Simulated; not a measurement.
Reactions of C2H7GaO (`[CH3][GaH][CH2]O`).

Program: an electronic-structure code. Geometries: PBE0-D4/def2-TZVP. ΔE: electronic, gas phase. CCSD(T)/CBS adds triple-zeta CCSD(T) − MP2 to the extrapolated MP2 energy (def2 sets, frozen cores). This one scheme is used for every species, atoms too. Double bonds are as drawn, so ΔE can hold a change between cis and trans. DFT in def2-TZVPP. Open shells (•) are unrestricted, without spin–orbit coupling. Spin–orbit coupling would lower the free atoms: a little for C, O; clearly for Ga. Bonds to Br, Ga, Mg are less sure, by a few kJ/mol each and by 10 to 20 or more in all where they break to atoms, as the def2 sets lack core-valence functions. Scalar relativity is left out up to krypton. Each species was taken in one conformer, which may not be the lowest. Close contacts that the SMILES don't draw, and that count in the energies: Br···Ga 2.83 Å in `[CH3][GaH][CH2]Br`.

```tsv
reaction	PBE0-D4 (kJ/mol)	CCSD(T)/CBS(def2) (kJ/mol)
`[CH3][GaH][CH2]O` + NH₃ → `[CH3][GaH][NH2]` + CH₃OH	-78	-84
`[CH3][GaH][CH2]O` + `OBCCBr` → `[CH3][GaH][CH2]Br` + `OBCCO`	-29	-32
`[CH3][GaH][CH2]O` + `C/N=C\[SiH3]` → `[CH3][GaH]/[N]=C\[SiH3]` + ethanol	-91	-96
`[CH3][GaH][CH2]O` + `C=N` → `C=[N][GaH][CH3]` + CH₃OH	-58	-58
`[CH3][GaH][CH2]O` + `OBO` → `OBOCO` + `[CH3][GaH2]`	23	30
`[CH3][GaH][CH2]O` → 2 C• + Ga• + 7 H• + O•	3733	3752
`[CH3][GaH][CH2]O` → `[CH3][Ga]([CH3])[OH]`	-187	-200
`[CH3][GaH][CH2]O` → `CO[CH2][GaH2]`	72	77
`[CH3][GaH][CH2]O` → `[CH2]` (triplet) + `O[CH2][GaH2]`	470	476
`[CH3][GaH][CH2]O` + `[OH][Mg][Cl]` → `C[O][Mg][Cl]` + `O[CH2][GaH2]`	93	100
```

Largest T1 diagnostic: 0.015, for `[CH3][GaH]/[N]=C\[SiH3]`.

Wall-clock times of runs on species here (3 to 13 atoms): PBE0-D4/def2-TZVPP single point (21 runs), 0.46 to 6 s each on 2 to 4 threads, plus one NVIDIA H100 GPU for one of the runs; PBE0-D4/def2-TZVP vibrational analysis (14 runs), 1.9 s to 3.7 min each on 2 to 4 threads. They ran on various AMD EPYC, Arm Neoverse and Intel Xeon processors (where recorded). Some hosts and some GPUs were shared with other jobs. The program was a development build.
